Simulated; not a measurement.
C2H3BCl, SMILES `C=C[B-]Cl` (near-degenerate triplet) (charge -1, multiplicity 3). This triplet lies within 0.05 eV of the relaxed singlet at the level frozen-core SC-NEVPT2@CASSCF(2e,2o)/aug-cc-pVTZ.

Cartesian coordinates (Å):
```xyz
7

C     -1.2030    -0.3003     0.0248
C      0.0893     0.2056    -0.0281
B      1.3882    -0.4952     0.0925
Cl     3.0384     0.3196     0.0004
H     -1.3919    -1.3587     0.1745
H     -2.0738     0.3388    -0.0806
H      0.1529     1.2902    -0.1835
```
Charge -1, spin multiplicity 3.

Problem. Give the natural occupations of the active orbitals, the CASSCF energy and the corrected energy for frozen-core SC-NEVPT2@CASSCF(6e,6o)/aug-cc-pVTZ // B3LYP-D3(BJ)/def2-TZVPD.

Solution. 
| Quantity | Value |
|---|---|
| natural occupations | 1.98, 1.94, 1.00, 1.00, 0.06, 0.02 |
| CASSCF energy | -561.7227 Ha |
| corrected energy | -562.2773 Ha |
